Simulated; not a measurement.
Harmonic frequencies (cm⁻¹) at PBE0-D4/def2-TZVP from the program: 62, 77, 92, 100, 108, 194, 246, 305, 346, 476, 479, 563, 839, 927, 932, 1098, 1174, 1191, 1470, 1485, 1499, 2215, 2232, 2254, 2999, 3066, 3108.

Each molecule was computed in one conformer, which needn't be the lowest.

(1) Which molecule is it?
A. `C[O][Sb]([F])[SiH3]`
B. `C[O][SbH][CH3]`
C. `C[O][Sb]([SiH3])[Cl]`
D. `[F][Sb]([SiH3])[SiH3]`

Answers

(1) C.

Wall-clock times of runs on species here: PBE0-D4/def2-TZVP vibrational analysis (4 runs), 2.1 to 6 min each. They ran on 2 to 4 threads of Arm Neoverse V2 or Intel Xeon Platinum 8488C (where recorded). Some shared hosts; development build.
